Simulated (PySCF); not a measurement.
Intended: propane (C3H8), singlet, geometry from GFN2-xTB, MP2/STO-3G (PySCF).

The PySCF input:
```python
from pyscf import gto, scf, mp

mol = gto.Mole()
mol.atom = '''
    C     0.000198   -0.009595    0.592623
    C     0.002038    1.264737   -0.242641
    C    -0.002214   -1.256219   -0.283457
    H    -0.881253   -0.018555    1.237812
    H     0.882081   -0.021519    1.237175
    H     0.003748    2.144356    0.397126
    H    -0.003506   -2.156089    0.327498
    H     0.883679    1.301209   -0.879153
    H    -0.879935    1.304174   -0.878516
    H    -0.884281   -1.272075   -0.920227
    H     0.879333   -1.275039   -0.920865
'''
mol.basis = 'sto-3g'
mol.charge = 0
mol.spin = 0
mol.verbose = 4
mol.build()

mf = scf.RHF(mol)
mf.max_cycle = 3
mf.kernel()

pt = mp.MP2(mf)
pt.kernel()
print('E(MP2) = %.10f' % pt.e_tot)
mf.analyze()
```

Output, abridged:

```
MO #15  energy= 0.627632750715667  occ= 0
MO #16  energy= 0.666213613396354  occ= 0
MO #17  energy= 0.708779382031402  occ= 0
MO #18  energy= 0.722239049225801  occ= 0
MO #19  energy= 0.767751192869189  occ= 0
MO #20  energy= 0.771380146699237  occ= 0
MO #21  energy= 0.786927757073484  occ= 0
 ** Mulliken pop on meta-lowdin orthogonal AOs  **
 ** Mulliken pop  **
pop of  0 C 1s            1.99979
pop of  0 C 2s            1.01747
pop of  0 C 2px           1.03256
pop of  0 C 2py           0.98080
pop of  0 C 2pz           1.00450
pop of  1 C 1s            1.99978
pop of  1 C 2s            1.01505
pop of  1 C 2px           1.04231
pop of  1 C 2py           1.01562
pop of  1 C 2pz           1.03045
pop of  2 C 1s            1.99978
pop of  2 C 2s            1.01505
pop of  2 C 2px           1.04231
pop of  2 C 2py           1.01674
pop of  2 C 2pz           1.02932
pop of  3 H 1s            0.97409
pop of  4 H 1s            0.97409
pop of  5 H 1s            0.96782
pop of  6 H 1s            0.96782
pop of  7 H 1s            0.96866
pop of  8 H 1s            0.96866
pop of  9 H 1s            0.96866
pop of  10 H 1s           0.96866
 ** Mulliken atomic charges  **
charge of    0C =     -0.03512
charge of    1C =     -0.10320
charge of    2C =     -0.10320
charge of    3H =      0.02591
charge of    4H =      0.02591
charge of    5H =      0.03218
charge of    6H =      0.03218
charge of    7H =      0.03134
charge of    8H =      0.03134
charge of    9H =      0.03134
charge of   10H =      0.03134
Dipole moment(X, Y, Z, Debye):  0.00001, -0.00036,  0.02232
```

**Question.** What went wrong, and how is it mended?

**Answer.** max_cycle is too small for the SCF. The run doesn't converge: `SCF not converged.`. Mend: leave the default of 50.
```diff
 mf = scf.RHF(mol)
-mf.max_cycle = 3
 mf.kernel()
```
The mended run converges to -117.04353 Eh.
